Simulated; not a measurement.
Gas-phase electronic energies from the program, PBE0-D4/def2-TZVP geometries. CCSD(T)/CBS adds triple-zeta CCSD(T) − MP2 to the extrapolated MP2 energy (def2 sets, frozen cores). This one scheme is used for every species. Functionals use def2-TZVPP. Each species was taken in one conformer, which may not be the lowest.

Consider the ligand exchange at the Al–C bond: `[CH3][AlH][SH]` + `NC[SiH3]` → `[SiH3]C[NH][AlH][SH]` + CH₄.

```csv
level,ΔE (kJ/mol),difference from CCSD(T)/CBS
PBE-D4,-91.4,4.1
ωB97X-V,-92.3,3.2
B2PLYP,-95.8,-0.3
PBE0,-85.7,9.8
HF/def2-TZVPP,-91.5,4.0
CCSD/def2-TZVPP,-95.1,0.4
SCS-MP2/def2-QZVPP,-98.6,-3.1
HF/CBS(def2),-91.8,3.7
MP2/CBS(def2),-98.8,-3.3
CCSD/CBS(def2),-94.0,1.5
CCSD(T)/CBS,-95.5,0
```

Largest T1 diagnostic among the species: 0.012.

In def2-TZVPP, CCSD(T) changes the Hartree–Fock value by −5.1 kJ/mol (the triples alone add −1.5 kJ/mol) and MP2 changes it by −8.4 kJ/mol. The D4 term adds −7.9 kJ/mol with B3LYP and −4.8 kJ/mol with PBE0; it sums over pairs of atoms, weighted by their polarisabilities, and B3LYP, whose exchange is more repulsive, gets the larger term.

B3LYP here is the variant with VWN-RPA as its local correlation; programs differ in this.

CCSD(T)/CBS has its own doubt, a few kJ/mol and more with outer-core shells, so smaller differences from it don't rank the levels.

Wall times of runs on species here (5 to 13 atoms): PBE0-D4/def2-TZVPP single point (4 runs), 0.25 to 4.8 s each on 2 to 4 threads; PBE0-D4/def2-TZVP vibrational analysis (3 runs), 1.7 s to 2.4 min each on 2 threads. They ran on Arm Neoverse V1 or Arm Neoverse V2 (where recorded). Some hosts were shared with other jobs. The program was a development build.
